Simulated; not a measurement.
I4+, configuration [Kr] 4d8 5s2 5p1 4f2 (not the ground configuration). All-electron calculation, non-relativistic Kohn-Sham, TPSS, spin-polarised, spherical densities, point nucleus; open shells are filled with parallel spins first (spin-orbit coupling, left out, can overturn this in heavy ions); meta-GGA in the generalised Kohn-Sham scheme; relativity is left out, which matters for an element this heavy. Program: a radial shooting solver on a logarithmic mesh with Libxc functionals.

X-ray form factor f0, the Fourier transform of the density (f0(0) = 49):

sin(theta)/lambda (1/angstrom),f0 (electrons)
0.05,48.418
0.1,46.802
0.15,44.472
0.2,41.792
0.25,39.054
0.3,36.429
0.4,31.750
0.5,27.835
0.6,24.614
0.8,20.004
1,17.063
1.25,14.290
1.5,11.812
2,7.959

Cost: the calculation behind this took 0.2 s (wall time) on one thread of Arm Neoverse V2. The host was shared with other jobs.
